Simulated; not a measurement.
Results of a calculation; reference values are marked as such.
Species: Rn VII. Configuration: [Hg] (the NIST ground configuration). Level of theory: scalar-relativistic Kohn-Sham, LDA (Slater exchange, VWN5 correlation), spin-polarised, spherical densities, finite nucleus; Fermi nuclear charge, rms radius 5.6915 fm (a radial shooting solver on a logarithmic mesh with Libxc functionals).

Radial electron density D(r) = 4 pi r^2 rho(r):

```
   r/bohr * D(r) (the largest magnitude, 165, reaches the edge; | marks zero)
0.0008982 |   *
 0.001037 |    *
 0.001198 |      *
 0.001384 |       *
 0.001598 |         *
 0.001845 |           *
 0.002131 |             *
 0.002461 |               *
 0.002865 |                  *
 0.003309 |                     *
 0.003821 |                         *
 0.004413 |                            *
 0.005097 |                               *
 0.005886 |                                  *
 0.006798 |                                     *
 0.007851 |                                       *
 0.009067 |                                       *
  0.01047 |                                        *
  0.01209 |                                       *
  0.01397 |                                     *
  0.01613 |                                    *
  0.01863 |                                   *
  0.02151 |                                   *
  0.02484 |                                      *
  0.02869 |                                          *
  0.03314 |                                               *
  0.03827 |                                                   *
   0.0442 |                                                      *
  0.05104 |                                                      *
  0.05942 |                                                  *
  0.06862 |                                             *
  0.07925 |                                           *
  0.09153 |                                           *
   0.1057 |                                               *
   0.1221 |                                                   *
    0.141 |                                                  *
   0.1628 |                                            *
    0.188 |                                    *
   0.2172 |                              *
   0.2508 |                              *
   0.2896 |                                  *
   0.3345 |                                   *
   0.3863 |                               *
   0.4461 |                        *
   0.5152 |                *
    0.595 |            *
   0.6872 |          *
   0.7936 |         *
   0.9166 |        *
    1.059 |      *
    1.232 |   *
    1.423 |  *
    1.644 | *
    1.898 |*
    2.192 *
    2.532 *
    2.924 *
    3.377 *
      3.9 *
    4.504 *
```

D(r) has 4 maxima, at r = 0.00974, 0.0464, 0.129, 0.327 bohr, and minima at 0.0192, 0.0825, 0.232 bohr, inside which lie 1.86, 10.92, 30.01 electrons.

Run time: the calculation behind this took 3.1 s of wall time on one thread (processor not recorded).
